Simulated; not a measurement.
A set of 12 reactions (group exchange), with CCSD(T)/CBS values in kJ/mol:

| reaction | ΔE |
| --- | --- |
| `[BH2][AlH][CH3]` + `BO` → `[BH2][AlH][BH]O` + CH₄ | 29.8 |
| `C[CH2][Ge][Cl]` + `OC1=NCC1` → `C[CH2][Ge][OH]` + `ClC1=NCC1` | 65.8 |
| `[F][Ge]([F])([SiH3])[Cl]` + `CC(N)S` → `[F][Ge]([SiH3])([SH])[Cl]` + `CC(N)F` | 1.7 |
| `[SiH3][SiH2]OBCl` + `N[SiH2][SiH3]` → `N[SiH2][SiH2][SiH3]` + `[SiH3]OBCl` | -16.5 |
| `O[SiH2]C1=NC1` + `F[SiH3]` → `O[SiH2][SiH2]F` + `C1=NC1` | 40.9 |
| `CC(C)[NH][Ge]([Cl])([Cl])[Cl]` + SiH₄ → `[SiH3][Ge]([Cl])([Cl])[Cl]` + `CC(C)N` | 0.8 |
| `[BH2][GeH2][Cl]` + `C#CN(C)CN` → `BN(C)CN` + `C#[C][GeH2][Cl]` | -219.4 |
| `C#C[SiH](F)F` + `O[SiH3]` → `C#C[SiH2]O` + `F[SiH2]F` | -1.8 |
| `COB(S)OC` + `BOCC` → `CBOCC` + `COB(O)S` | -104.5 |
| `F[SiH]1C=N1` + `CBr` → `BrC[SiH]1C=N1` + H–F | 131.2 |
| `N[AsH][TeH]` + `[CH3][AlH][CH3]` → `[CH3][AlH][CH2][TeH]` + `N[AsH2]` | 69.2 |
| `C[SiH](Cl)[GeH3]` + `[SbH3]` → `C[SiH](Cl)[SbH2]` + GeH₄ | -23.0 |

Isolated molecules relaxed with PBE0-D4/def2-TZVP; ΔE leaves out vibrations. CBS: MP2 limit from def2 TZ/QZ plus the TZ coupled-cluster correction, frozen cores. This one scheme is used for every species. Functionals use def2-TZVPP. B3LYP here is the variant with VWN-RPA as its local correlation; programs differ in this. Elements past krypton have def2 core potentials. For As, Br, Ge, Sb, Te outer-core shells are correlated without core-valence functions, which leaves a few kJ/mol of doubt a bond. Scalar relativity is left out up to krypton. Each species was taken in one conformer, which may not be the lowest. Close contacts that the SMILES don't draw, and that count in the energies: Te···Al 2.86 Å in `[CH3][AlH][CH2][TeH]`.

Question: Give the mean, mean absolute and largest difference (level minus CCSD(T)/CBS, kJ/mol) for: PBE-D4, PBE0-D4, ωB97X-V, ωB97M-V, PBE, PBE0, B3LYP, HF/def2-TZVPP, SCS-MP2/def2-TZVPP, CCSD(T)/def2-TZVPP, MP2/def2-QZVPP, SCS-MP2/def2-QZVPP, HF/CBS(def2), MP2/CBS(def2). (An estimate is asked.)

Answer: Computed: 
| level | mean | mean absolute | largest |
| --- | --- | --- | --- |
| PBE-D4 | -1.7 | 8.5 | 18.5 |
| PBE0-D4 | -0.1 | 7.6 | 17.6 |
| ωB97X-V | 3.2 | 4.9 | 12.6 |
| ωB97M-V | 2.5 | 3.7 | 7.4 |
| PBE | -1.5 | 9.1 | -22.6 |
| PBE0 | 0.2 | 8.5 | -17.4 |
| B3LYP | 3.6 | 8.5 | 20.6 |
| HF/def2-TZVPP | 10.1 | 11.1 | 36.2 |
| SCS-MP2/def2-TZVPP | 2.5 | 4.7 | 10.8 |
| CCSD(T)/def2-TZVPP | 0.8 | 2.6 | 6.6 |
| MP2/def2-QZVPP | 0.6 | 4.6 | 9.3 |
| SCS-MP2/def2-QZVPP | 2.2 | 4.5 | 8.5 |
| HF/CBS(def2) | 10.5 | 10.9 | 38.3 |
| MP2/CBS(def2) | 0.2 | 4.6 | 8.4 |

The largest T1 diagnostic in the set is 0.014, for `[BH2][AlH][BH]O` (customary mark 0.02).

CCSD(T)/CBS is a level of theory with its own doubt, and the functionals carry their triple-zeta basis error, so these figures describe this set and don't rank the functionals.

Wall times of runs on species here (2 to 16 atoms): PBE-D4/def2-TZVPP single point (48 runs), 0.2 to 9 s each on 2 to 5 threads, plus one NVIDIA H100 GPU for 2 of the runs; wB97X-V/def2-TZVPP single point (48 runs), 0.4 to 19 s each on 2 to 5 threads, plus one NVIDIA H100 GPU for 2 of the runs; MP2/def2-QZVPP single point (36 runs), 4.3 to 46 s each on 2 to 5 threads, plus one NVIDIA H100 GPU for 2 of the runs; PBE0-D4/def2-TZVP vibrational analysis (36 runs), 1.2 s to 6.7 min each on 2 to 5 threads, plus one NVIDIA H100 GPU for one of the runs. They ran on various AMD EPYC, Arm Neoverse and Intel Xeon processors (where recorded). Some hosts and some GPUs were shared, so the times are rough. The program was a development build.
